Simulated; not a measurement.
**Ligand exchange: GeH3F + C2H10Si2 → SiH3(GeH3) + C2H7FSi**

Species: GeH3F `[F][GeH3]`, singlet; C2H10Si2 `CC[SiH2][SiH3]`, singlet; SiH3(GeH3), singlet; C2H7FSi `CC[SiH2]F`, singlet. The partners trade F for SiH3: Ge–F and Si–SiH3 bonds give way to Ge–SiH3 and Si–F.

Shapes, held fixed at every level: PBE0-D4/def2-TZVP. Flexible molecules stand in one conformer, not always the lowest. Programs: an electronic-structure code. The zero-point and thermal change to 298 K, harmonic and unscaled (PBE0-D4/def2-TZVP), is +0.9 kJ/mol.

```
               level                   kind  ΔH(298 K) (kJ/mol)  less CCSD(T)/def2-TZVPP
   PBE-D4/def2-TZVPP                    GGA               -88.7                     +9.8
r2SCAN-D4/def2-TZVPP               meta-GGA               -97.9                     +0.6
 B3LYP-D4/def2-TZVPP          global hybrid               -96.8                     +1.7
 BHLYP-D4/def2-TZVPP          global hybrid              -101.2                     -2.7
        MP2/def2-SVP    perturbation theory               -84.8                    +13.7
      MP2/def2-TZVPP    perturbation theory              -101.6                     -3.1
  CCSD(T)/def2-TZVPP  coupled cluster or CI               -98.5                      0.0
```

The highest level, CCSD(T)/def2-TZVPP, gives ΔH(298 K) = -98.5 kJ/mol; the levels span -101.6 to -84.8. The column of differences is taken from that level and isn't an error. No measured value is set beside it here. Relativity is left out for Ge unless named. Correlated rows may include outer-core shells of Ge, which these sets cover unevenly.

Timing: 28 timed runs behind this (inputs of 5 to 14 atoms) took 0.8 s to 3.1 min of wall time each (median 3.9 s), on 2 to 4 threads of AMD EPYC 7R13 or Arm Neoverse V1 (where recorded), plus one NVIDIA H100 GPU for 2 of the runs. Some hosts and some GPUs were shared with other jobs. The program was a development build.
